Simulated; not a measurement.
Reaction (redistribution): `O[SiH](F)NBS` + `F[SiH2]C[SiH3]` → `[SiH3]CBS` + `O[SiH](F)N[SiH2]F`

Computed with an electronic-structure code on PBE0-D4/def2-TZVP structures; ΔE is electronic, products minus reactants. CCSD(T)/CBS adds triple-zeta CCSD(T) − MP2 to the extrapolated MP2 energy (def2 sets, frozen cores). Functionals use def2-TZVPP. Each species was taken in one conformer, which may not be the lowest.

| level | ΔE (kcal/mol) | difference from CCSD(T)/CBS |
| --- | --- | --- |
| PBE-D4 | 6.9 | 1.2 |
| r2SCAN-D4 | 6.4 | 0.7 |
| PBE0-D4 | 6.8 | 1.1 |
| ωB97X-V | 6.6 | 0.9 |
| ωB97M-V | 6.5 | 0.8 |
| B2PLYP | 6.5 | 0.8 |
| PBE0 | 6.9 | 1.2 |
| HF/def2-TZVPP | 6.5 | 0.8 |
| SCS-MP2/def2-TZVPP | 6.0 | 0.3 |
| CCSD/def2-TZVPP | 6.1 | 0.4 |
| CCSD(T)/def2-TZVPP | 6.1 | 0.4 |
| HF/def2-QZVPP | 6.2 | 0.5 |
| MP2/def2-QZVPP | 5.5 | -0.2 |
| SCS-MP2/def2-QZVPP | 5.7 | 0.0 |
| HF/CBS(def2) | 6.2 | 0.5 |
| CCSD/CBS(def2) | 5.8 | 0.1 |
| CCSD(T)/CBS | 5.7 | 0 |

Largest T1 diagnostic among the species: 0.013.

CCSD(T)/CBS has its own doubt, a few kJ/mol and more with outer-core shells, so smaller differences from it don't rank the levels.

Wall times of runs on species here: PBE0-D4/def2-TZVP vibrational analysis (2 runs), 3 to 3.5 min each. They ran on 2 to 4 threads of Arm Neoverse V1 or virtual AMD Turin. Shared hosts; development build.
